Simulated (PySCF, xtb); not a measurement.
Ga(H)2(OH)(NH3) (GaH6NO), SMILES N.[OH][GaH2] (of its parts, which are bonded in the computed structure), neutral, multiplicity 1.

GFN2-xTB (xtb) at its own geometry gives an orbital gap of 7.41 eV and a dipole moment of 4.86 D.

Geometry optimised at ωB97X-D3(BJ)/def2-SVP.

### Question
What does CAM-B3LYP/def2-TZVPD run with PySCF give? (An estimate is asked for; the answer gives what the named calculation found.)

### Answer
gap 8.66 eV (levels -8.46 and 0.20 eV), dipole 3.51 D.
